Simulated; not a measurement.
Molecular dynamics of CH$_{9}$ClSi$_{2}$

Input:

```yaml
crystal:
  periodic: [false, false, false]
  atoms:
    - { symbol: Si, position_ang: [-1.0184, -0.0669, 0.5821] }
    - { symbol: C, position_ang: [0.5223, 1.4718, 0.4217] }
    - { symbol: H, position_ang: [-1.9958, -1.204, 0.702] }
    - { symbol: H, position_ang: [-0.7912, 0.1398, 2.0087] }
    - { symbol: Cl, position_ang: [-2.2521, 1.1132, -0.5412] }
    - { symbol: H, position_ang: [0.3938, 0.1995, -0.1418] }
    - { symbol: Si, position_ang: [0.5391, -1.5045, -0.9168] }
    - { symbol: H, position_ang: [1.3033, 1.3476, 1.1719] }
    - { symbol: H, position_ang: [0.994, 1.8827, -0.4788] }
    - { symbol: H, position_ang: [-0.1313, 2.2692, 0.7679] }
    - { symbol: H, position_ang: [1.0276, -2.538, -0.0131] }
    - { symbol: H, position_ang: [-0.3089, -2.1134, -1.9304] }
    - { symbol: H, position_ang: [1.7174, -0.9968, -1.6321] }
magnetization:
  spin_polarized: true
basis:
  gaussian: { orbitals: STO-3G }
hamiltonian:
  xc: lda
md:
  timestep: 0.5
  n_steps: 150
  ensemble: nve
  temperature: 600.0
  initial_velocities: maxwell_boltzmann
  seed: 223826
```

Command:

```bash
$ dft run input.yaml --threads 1 --pin off --max-ram 2048MiB --backend cpu --events-out ev --progress --plain --runs-dir out
```

It starts from a rough guess of a transition structure, not a stationary point.

Output, in part (one step line in 2, the closing report, with atoms numbered from 0):

```
md step     0: t =     0.00 fs  T =   600.0 K  F+E_penalty+E_count = -29006.97617132 eV  E_kin = 0.853116 eV  conserved = -29006.12305532 eV  (23 SCF iters)
md step     2: t =     1.00 fs  T =   511.9 K  F+E_penalty+E_count = -29006.84876716 eV  E_kin = 0.727836 eV  conserved = -29006.12093141 eV  (25 SCF iters)
md step     4: t =     2.00 fs  T =   465.0 K  F+E_penalty+E_count = -29006.77974300 eV  E_kin = 0.661192 eV  conserved = -29006.11855070 eV  (25 SCF iters)
md step     6: t =     3.00 fs  T =   554.3 K  F+E_penalty+E_count = -29006.90665626 eV  E_kin = 0.788191 eV  conserved = -29006.11846549 eV  (25 SCF iters)
md step     8: t =     4.00 fs  T =   794.2 K  F+E_penalty+E_count = -29007.24872151 eV  E_kin = 1.129250 eV  conserved = -29006.11947148 eV  (25 SCF iters)
md step    10: t =     5.00 fs  T =  1138.3 K  F+E_penalty+E_count = -29007.74324197 eV  E_kin = 1.618547 eV  conserved = -29006.12469510 eV  (23 SCF iters)
md step    12: t =     6.00 fs  T =  1372.6 K  F+E_penalty+E_count = -29008.09060555 eV  E_kin = 1.951706 eV  conserved = -29006.13889989 eV  (24 SCF iters)
md step    14: t =     7.00 fs  T =  1142.6 K  F+E_penalty+E_count = -29007.75182217 eV  E_kin = 1.624557 eV  conserved = -29006.12726542 eV  (22 SCF iters)
md step    16: t =     8.00 fs  T =  1131.4 K  F+E_penalty+E_count = -29007.71496560 eV  E_kin = 1.608718 eV  conserved = -29006.10624723 eV  (22 SCF iters)
md step    18: t =     9.00 fs  T =  1863.4 K  F+E_penalty+E_count = -29008.79348746 eV  E_kin = 2.649515 eV  conserved = -29006.14397229 eV  (22 SCF iters)
md step    20: t =    10.00 fs  T =  2151.3 K  F+E_penalty+E_count = -29009.19315672 eV  E_kin = 3.058818 eV  conserved = -29006.13433880 eV  (24 SCF iters)
md step    22: t =    11.00 fs  T =  2031.2 K  F+E_penalty+E_count = -29009.00914604 eV  E_kin = 2.888106 eV  conserved = -29006.12103966 eV  (25 SCF iters)
md step    24: t =    12.00 fs  T =  1991.5 K  F+E_penalty+E_count = -29008.94995934 eV  E_kin = 2.831634 eV  conserved = -29006.11832536 eV  (25 SCF iters)
md step    26: t =    13.00 fs  T =  2173.0 K  F+E_penalty+E_count = -29009.21004703 eV  E_kin = 3.089730 eV  conserved = -29006.12031725 eV  (25 SCF iters)
md step    28: t =    14.00 fs  T =  2508.8 K  F+E_penalty+E_count = -29009.68956108 eV  E_kin = 3.567195 eV  conserved = -29006.12236626 eV  (23 SCF iters)
md step    30: t =    15.00 fs  T =  2893.1 K  F+E_penalty+E_count = -29010.24191463 eV  E_kin = 4.113638 eV  conserved = -29006.12827700 eV  (23 SCF iters)
md step    32: t =    16.00 fs  T =  3077.7 K  F+E_penalty+E_count = -29010.51539506 eV  E_kin = 4.376077 eV  conserved = -29006.13931855 eV  (23 SCF iters)
md step    34: t =    17.00 fs  T =  2814.6 K  F+E_penalty+E_count = -29010.12459678 eV  E_kin = 4.001984 eV  conserved = -29006.12261316 eV  (21 SCF iters)
md step    36: t =    18.00 fs  T =  2838.0 K  F+E_penalty+E_count = -29010.14763149 eV  E_kin = 4.035271 eV  conserved = -29006.11236045 eV  (21 SCF iters)
md step    38: t =    19.00 fs  T =  3380.1 K  F+E_penalty+E_count = -29010.95058009 eV  E_kin = 4.805994 eV  conserved = -29006.14458640 eV  (23 SCF iters)
md step    40: t =    20.00 fs  T =  3387.8 K  F+E_penalty+E_count = -29010.95011742 eV  E_kin = 4.817007 eV  conserved = -29006.13311008 eV  (22 SCF iters)
md step    42: t =    21.00 fs  T =  3046.0 K  F+E_penalty+E_count = -29010.45026236 eV  E_kin = 4.331039 eV  conserved = -29006.11922326 eV  (22 SCF iters)
md step    44: t =    22.00 fs  T =  2874.3 K  F+E_penalty+E_count = -29010.20538709 eV  E_kin = 4.086904 eV  conserved = -29006.11848289 eV  (23 SCF iters)
md step    46: t =    23.00 fs  T =  2942.3 K  F+E_penalty+E_count = -29010.30541949 eV  E_kin = 4.183530 eV  conserved = -29006.12188906 eV  (23 SCF iters)
md step    48: t =    24.00 fs  T =  3117.3 K  F+E_penalty+E_count = -29010.55574839 eV  E_kin = 4.432424 eV  conserved = -29006.12332421 eV  (23 SCF iters)
md step    50: t =    25.00 fs  T =  3308.2 K  F+E_penalty+E_count = -29010.83089420 eV  E_kin = 4.703830 eV  conserved = -29006.12706428 eV  (23 SCF iters)
md step    52: t =    26.00 fs  T =  3353.8 K  F+E_penalty+E_count = -29010.90321383 eV  E_kin = 4.768581 eV  conserved = -29006.13463258 eV  (24 SCF iters)
md step    54: t =    27.00 fs  T =  3080.9 K  F+E_penalty+E_count = -29010.50512536 eV  E_kin = 4.380675 eV  conserved = -29006.12445039 eV  (24 SCF iters)
md step    56: t =    28.00 fs  T =  2969.6 K  F+E_penalty+E_count = -29010.33640259 eV  E_kin = 4.222393 eV  conserved = -29006.11400940 eV  (24 SCF iters)
md step    58: t =    29.00 fs  T =  3278.6 K  F+E_penalty+E_count = -29010.80036976 eV  E_kin = 4.661718 eV  conserved = -29006.13865175 eV  (23 SCF iters)
md step    60: t =    30.00 fs  T =  3241.1 K  F+E_penalty+E_count = -29010.73960066 eV  E_kin = 4.608429 eV  conserved = -29006.13117186 eV  (23 SCF iters)
md step    62: t =    31.00 fs  T =  2963.4 K  F+E_penalty+E_count = -29010.33215097 eV  E_kin = 4.213503 eV  conserved = -29006.11864816 eV  (23 SCF iters)
md step    64: t =    32.00 fs  T =  2881.1 K  F+E_penalty+E_count = -29010.21786851 eV  E_kin = 4.096516 eV  conserved = -29006.12135233 eV  (23 SCF iters)
md step    66: t =    33.00 fs  T =  2938.2 K  F+E_penalty+E_count = -29010.30274411 eV  E_kin = 4.177776 eV  conserved = -29006.12496815 eV  (23 SCF iters)
md step    68: t =    34.00 fs  T =  2985.4 K  F+E_penalty+E_count = -29010.36829283 eV  E_kin = 4.244818 eV  conserved = -29006.12347488 eV  (23 SCF iters)
md step    70: t =    35.00 fs  T =  3043.5 K  F+E_penalty+E_count = -29010.45164681 eV  E_kin = 4.327493 eV  conserved = -29006.12415386 eV  (23 SCF iters)
md step    72: t =    36.00 fs  T =  3079.1 K  F+E_penalty+E_count = -29010.50751405 eV  E_kin = 4.378033 eV  conserved = -29006.12948064 eV  (23 SCF iters)
md step    74: t =    37.00 fs  T =  2968.8 K  F+E_penalty+E_count = -29010.34564278 eV  E_kin = 4.221243 eV  conserved = -29006.12439933 eV  (24 SCF iters)
md step    76: t =    38.00 fs  T =  2981.7 K  F+E_penalty+E_count = -29010.35610075 eV  E_kin = 4.239566 eV  conserved = -29006.11653510 eV  (23 SCF iters)
md step    78: t =    39.00 fs  T =  3291.0 K  F+E_penalty+E_count = -29010.81721544 eV  E_kin = 4.679329 eV  conserved = -29006.13788643 eV  (23 SCF iters)
md step    80: t =    40.00 fs  T =  3239.7 K  F+E_penalty+E_count = -29010.74037636 eV  E_kin = 4.606364 eV  conserved = -29006.13401278 eV  (21 SCF iters)
md step    82: t =    41.00 fs  T =  2899.1 K  F+E_penalty+E_count = -29010.23911081 eV  E_kin = 4.122103 eV  conserved = -29006.11700801 eV  (21 SCF iters)
md step    84: t =    42.00 fs  T =  2852.5 K  F+E_penalty+E_count = -29010.17556180 eV  E_kin = 4.055827 eV  conserved = -29006.11973517 eV  (23 SCF iters)
md step    86: t =    43.00 fs  T =  3047.2 K  F+E_penalty+E_count = -29010.45997941 eV  E_kin = 4.332635 eV  conserved = -29006.12734419 eV  (23 SCF iters)
md step    88: t =    44.00 fs  T =  3174.6 K  F+E_penalty+E_count = -29010.64050287 eV  E_kin = 4.513782 eV  conserved = -29006.12672112 eV  (24 SCF iters)
md step    90: t =    45.00 fs  T =  3196.1 K  F+E_penalty+E_count = -29010.67007926 eV  E_kin = 4.544400 eV  conserved = -29006.12567944 eV  (25 SCF iters)
md step    92: t =    46.00 fs  T =  3146.7 K  F+E_penalty+E_count = -29010.60059546 eV  E_kin = 4.474218 eV  conserved = -29006.12637749 eV  (25 SCF iters)
md step    94: t =    47.00 fs  T =  3067.6 K  F+E_penalty+E_count = -29010.48164279 eV  E_kin = 4.361719 eV  conserved = -29006.11992360 eV  (23 SCF iters)
md step    96: t =    48.00 fs  T =  3208.2 K  F+E_penalty+E_count = -29010.68220910 eV  E_kin = 4.561556 eV  conserved = -29006.12065264 eV  (23 SCF iters)
md step    98: t =    49.00 fs  T =  3485.4 K  F+E_penalty+E_count = -29011.09341014 eV  E_kin = 4.955794 eV  conserved = -29006.13761619 eV  (23 SCF iters)
md step   100: t =    50.00 fs  T =  3345.0 K  F+E_penalty+E_count = -29010.88891824 eV  E_kin = 4.756074 eV  conserved = -29006.13284422 eV  (21 SCF iters)
md step   102: t =    51.00 fs  T =  2963.5 K  F+E_penalty+E_count = -29010.32871622 eV  E_kin = 4.213647 eV  conserved = -29006.11506876 eV  (22 SCF iters)
md step   104: t =    52.00 fs  T =  2952.6 K  F+E_penalty+E_count = -29010.31888435 eV  E_kin = 4.198155 eV  conserved = -29006.12072970 eV  (23 SCF iters)
md step   106: t =    53.00 fs  T =  3160.6 K  F+E_penalty+E_count = -29010.62422010 eV  E_kin = 4.493947 eV  conserved = -29006.13027328 eV  (24 SCF iters)
md step   108: t =    54.00 fs  T =  3194.0 K  F+E_penalty+E_count = -29010.66976378 eV  E_kin = 4.541478 eV  conserved = -29006.12828534 eV  (23 SCF iters)
md step   110: t =    55.00 fs  T =  3055.9 K  F+E_penalty+E_count = -29010.47007526 eV  E_kin = 4.345000 eV  conserved = -29006.12507565 eV  (23 SCF iters)
md step   112: t =    56.00 fs  T =  2881.5 K  F+E_penalty+E_count = -29010.21897728 eV  E_kin = 4.097048 eV  conserved = -29006.12192967 eV  (23 SCF iters)
md step   114: t =    57.00 fs  T =  2847.0 K  F+E_penalty+E_count = -29010.16449361 eV  E_kin = 4.047990 eV  conserved = -29006.11650409 eV  (23 SCF iters)
md step   116: t =    58.00 fs  T =  3129.3 K  F+E_penalty+E_count = -29010.57320238 eV  E_kin = 4.449383 eV  conserved = -29006.12381967 eV  (23 SCF iters)
md step   118: t =    59.00 fs  T =  3435.3 K  F+E_penalty+E_count = -29011.02230448 eV  E_kin = 4.884547 eV  conserved = -29006.13775758 eV  (22 SCF iters)
md step   120: t =    60.00 fs  T =  3267.2 K  F+E_penalty+E_count = -29010.77992694 eV  E_kin = 4.645504 eV  conserved = -29006.13442332 eV  (23 SCF iters)
md step   122: t =    61.00 fs  T =  2814.7 K  F+E_penalty+E_count = -29010.11624992 eV  E_kin = 4.002175 eV  conserved = -29006.11407521 eV  (23 SCF iters)
md step   124: t =    62.00 fs  T =  2800.6 K  F+E_penalty+E_count = -29010.09976905 eV  E_kin = 3.982086 eV  conserved = -29006.11768289 eV  (22 SCF iters)
md step   126: t =    63.00 fs  T =  3132.5 K  F+E_penalty+E_count = -29010.58654573 eV  E_kin = 4.453938 eV  conserved = -29006.13260784 eV  (23 SCF iters)
md step   128: t =    64.00 fs  T =  3228.4 K  F+E_penalty+E_count = -29010.72231608 eV  E_kin = 4.590360 eV  conserved = -29006.13195646 eV  (23 SCF iters)
md step   130: t =    65.00 fs  T =  3016.6 K  F+E_penalty+E_count = -29010.41470853 eV  E_kin = 4.289116 eV  conserved = -29006.12559279 eV  (23 SCF iters)
md step   132: t =    66.00 fs  T =  2747.4 K  F+E_penalty+E_count = -29010.02464227 eV  E_kin = 3.906391 eV  conserved = -29006.11825113 eV  (23 SCF iters)
md step   134: t =    67.00 fs  T =  2724.9 K  F+E_penalty+E_count = -29009.99016736 eV  E_kin = 3.874448 eV  conserved = -29006.11571913 eV  (23 SCF iters)
md step   136: t =    68.00 fs  T =  3024.4 K  F+E_penalty+E_count = -29010.42517773 eV  E_kin = 4.300271 eV  conserved = -29006.12490698 eV  (23 SCF iters)
md step   138: t =    69.00 fs  T =  3291.0 K  F+E_penalty+E_count = -29010.81458810 eV  E_kin = 4.679319 eV  conserved = -29006.13526893 eV  (24 SCF iters)
md step   140: t =    70.00 fs  T =  3136.2 K  F+E_penalty+E_count = -29010.59297583 eV  E_kin = 4.459255 eV  conserved = -29006.13372100 eV  (24 SCF iters)
md step   142: t =    71.00 fs  T =  2718.6 K  F+E_penalty+E_count = -29009.97963176 eV  E_kin = 3.865474 eV  conserved = -29006.11415737 eV  (26 SCF iters)
md step   144: t =    72.00 fs  T =  2746.6 K  F+E_penalty+E_count = -29010.02181336 eV  E_kin = 3.905299 eV  conserved = -29006.11651456 eV  (24 SCF iters)
md step   146: t =    73.00 fs  T =  3150.9 K  F+E_penalty+E_count = -29010.61467914 eV  E_kin = 4.480168 eV  conserved = -29006.13451163 eV  (24 SCF iters)
md step   148: t =    74.00 fs  T =  3254.1 K  F+E_penalty+E_count = -29010.76098727 eV  E_kin = 4.626939 eV  conserved = -29006.13404848 eV  (22 SCF iters)
md step   150: t =    75.00 fs  T =  2981.6 K  F+E_penalty+E_count = -29010.36375927 eV  E_kin = 4.239454 eV  conserved = -29006.12430492 eV  (23 SCF iters)
Total energy: -29010.36378960 eV, -1066.1112053369 hartree
Atom 0 at    -1.963638    -1.188602     0.244992 Å, force     1.841403     0.592046    -2.108750 eV/Å
Atom 1 at     2.336714     4.097956     0.215506 Å, force    -4.506211    -2.818415    -1.530238 eV/Å
Atom 2 at    -2.930875    -1.694265    -0.754747 Å, force     0.217154    -0.044807     0.738024 eV/Å
Atom 3 at    -2.327836    -1.509359     1.614194 Å, force    -0.055460     0.239995     0.128587 eV/Å
Atom 4 at    -1.907556     0.885337    -0.294209 Å, force    -0.670006    -0.028992     0.728646 eV/Å
Atom 5 at     3.187196     4.677404     0.394101 Å, force     2.176182     1.278662     0.486970 eV/Å
Atom 6 at     0.151762    -1.546225    -0.724926 Å, force    -1.670507    -0.357610     0.381621 eV/Å
Atom 7 at     1.542992     4.233784     1.146535 Å, force     2.394307    -0.807105    -3.140976 eV/Å
Atom 8 at     1.884695     4.403442    -0.820149 Å, force     0.427957     0.185765     2.412526 eV/Å
Atom 9 at     2.621568     2.993156    -0.085295 Å, force    -0.491184     2.161468     1.771795 eV/Å
Atom 10 at     1.348465    -1.944962    -0.053154 Å, force     0.198217    -0.255153     0.684044 eV/Å
Atom 11 at    -0.255480    -2.592317    -1.607836 Å, force     0.291179    -0.583207    -0.497790 eV/Å
Atom 12 at     0.529410    -0.443496    -1.562220 Å, force    -0.153030     0.437353    -0.054458 eV/Å
Dipole moment:     0.036839    -0.599023     0.236556 e Å
```

All steps were run. The conserved energy stayed within 1.7 meV per atom of its start (net change -0.096 meV per atom), so there is no drift, though single steps change it by up to 23 meV in the whole system, a sign of fast motions only just resolved. The system heated up, since it started high on the potential surface and ran downhill. A run of 0.075 ps of so small a system gives no equilibrium averages. The orbitals stay closed-shell, which can raise the energy where a bond breaks towards radicals; this wasn't checked here. Limits of this set-up: minimal basis.

The step under study would form Si1–Si7, C2–H6 and break Si1–C2, H6–Si7. These pairs go: Si1–Si7 2.60 → 2.35 Å, C2–H6 1.40 → 1.04 Å, Si1–C2 2.18 → 6.81 Å, H6–Si7 1.88 → 7.01 Å. In the last frame they stand as after the step (other bonds may differ from the relaxed reactants and products). Also parted: Si1–H6 1.61 → 7.81 Å. It ends as CH4 + ClH5Si2. Pairs count as bonded within 1.25 times the sum of covalent radii (0.12 Å more for H–H).

Last frame:

```xyz
13
Properties=species:S:1:pos:R:3
Si -1.964 -1.189 0.245
C 2.337 4.098 0.215
H -2.931 -1.694 -0.755
H -2.328 -1.509 1.614
Cl -1.908 0.885 -0.294
H 3.187 4.677 0.394
Si 0.152 -1.546 -0.725
H 1.543 4.234 1.147
H 1.885 4.403 -0.820
H 2.622 2.993 -0.085
H 1.349 -1.945 -0.053
H -0.256 -2.592 -1.608
H 0.529 -0.444 -1.562
```

The run took 5.4 min on 1 thread of Arm Neoverse V1, with other jobs on the host, peak memory 0.11 GiB.
